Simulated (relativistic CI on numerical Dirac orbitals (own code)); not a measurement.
**Slater and spin-orbit integrals, Fm10+**

Method of calculation: Dirac-Coulomb-Breit CI, KLI orbitals optimised for each configuration, a model potential for QED, unscaled Slater integrals (own radial code, finite nucleus).

Slater integrals F^k, G^k are unscaled and averaged over j, outside the closed core [Xe] 4f14 5d10; ζ comes from projecting the Hamiltonian with its Breit term on Σ l·s of the shell.

- 5f⁴6s²6p⁶: F^2(5f,5f) = 114880, F^4(5f,5f) = 76902, F^6(5f,5f) = 57223, ζ(5f) = 6129.5 cm⁻¹; <r>(5f) = 0.888, <r^2>(5f) = 0.9076 (bohr units).
- 5f⁵6s²6p⁵: F^2(5f,5f) = 113680, F^4(5f,5f) = 76021, F^6(5f,5f) = 56530, ζ(5f) = 5872.3, F^2(5f,6p) = 75604, G^2(5f,6p) = 40663, G^4(5f,6p) = 32251, ζ(6p) = 128330 cm⁻¹; <r>(5f) = 0.8969, <r^2>(5f) = 0.9267, <r>(6p) = 1.308, <r^2>(6p) = 1.904 (bohr units).
- 5f⁵6s6p⁶: F^2(5f,5f) = 114080, F^4(5f,5f) = 76309, F^6(5f,5f) = 56757, ζ(5f) = 6018.8, G^3(5f,6s) = 52427 cm⁻¹; <r>(5f) = 0.894, <r^2>(5f) = 0.9205, <r>(6s) = 1.134, <r^2>(6s) = 1.427 (bohr units).

In this model ζ of a weakly bound d, f or g electron outside closed shells comes out too small, for d by up to a factor of two or three and at times with the wrong sign; that of an outer p electron is too small as well.

Averages of the first 7 configurations, taken without configuration mixing, which lowers the lowest level and can move excited configurations by several eV; other configurations of the list can lie among them:

```
Configuration  Parity  States  Average energy above the lowest level (eV)
    5f⁴6s²6p⁶    even    1001                                        20.3
    5f⁵6s²6p⁵    even   12012                                        21.0
     5f⁵6s6p⁶     odd    4004                                        69.4
  5f³6s²6p⁶6d     odd    3640                                        71.6
  5f³6s²6p⁶5g     odd    6552                                       128.4
  5f³6s²6p⁶7s     odd     728                                        91.0
5f²6s²6p⁶6d7s    even    1820                                       147.3
```

Timing: the run behind this took 2.8 s of wall time on one thread (processor not recorded).
